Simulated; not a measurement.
Co4+, 23 electrons, occupied as [Ar] 3d4.75 4s0.25 (fractional occupations, a model configuration). Calculated with a radial shooting solver on a logarithmic mesh with Libxc functionals: non-relativistic Kohn-Sham, PBE, spin-polarised, spherical densities, point nucleus; open shells are filled with parallel spins first.

Normalised radial functions P(r) = r R(r), r in bohr:

r         2p down    3s up    4s up
0.002114   0.0025   0.0651   0.0259
0.002753   0.0043   0.0833   0.0331
0.003556   0.0070   0.1052   0.0419
0.004593   0.0116   0.1321   0.0525
0.005981   0.0193   0.1654   0.0658
0.007726   0.0314   0.2034   0.0809
0.009981   0.0509   0.2462   0.0979
0.013      0.0828   0.2934   0.1167
0.01679    0.1314   0.3378   0.1343
0.02169    0.2055   0.3739   0.1486
0.02824    0.3198   0.3905   0.1551
0.03648    0.4794   0.3713   0.1472
0.04712    0.6976   0.2998   0.1185
0.06135    0.9872   0.1555   0.0606
0.07925    1.3171  -0.0556  -0.0239
0.1024     1.6554  -0.3135  -0.1265
0.1333     1.9374  -0.5633  -0.2245
0.1722     2.0511  -0.6875  -0.2695
0.2224     1.9306  -0.5869  -0.2203
0.2896     1.5554  -0.1933  -0.0509
0.3741     1.0477   0.3920   0.1878
0.4872     0.5498   0.9779   0.3939
0.6293     0.2213   1.2712   0.4152
0.8129     0.0626   1.1795   0.1883
1.059      0.0107   0.8043  -0.2336
1.367      0.0011   0.4078  -0.6323
1.766      0.0001   0.1460  -0.8184
2.3        0.0000   0.0324  -0.7092
2.971      0.0000   0.0044  -0.4265
3.838      0.0000   0.0003  -0.1686
4.997      0.0000   0.0000  -0.0377
6.455      0.0000   0.0000  -0.0046

2p down: eigenvalue -830.83 eV, 0 radial nodes, <r> = 0.226 bohr, 90 % of the charge inside 0.369 bohr. 3s up: eigenvalue -164.75 eV, 2 radial nodes at r = 0.0746, 0.317 bohr, <r> = 0.765 bohr, 90 % of the charge inside 1.14 bohr. 4s up: eigenvalue -46.539 eV, 3 radial nodes at r = 0.0742, 0.307, 0.922 bohr, <r> = 2.01 bohr, 90 % of the charge inside 2.90 bohr.

Time and hardware: the calculation behind this took 0.14 s of wall time on one thread (processor not recorded).
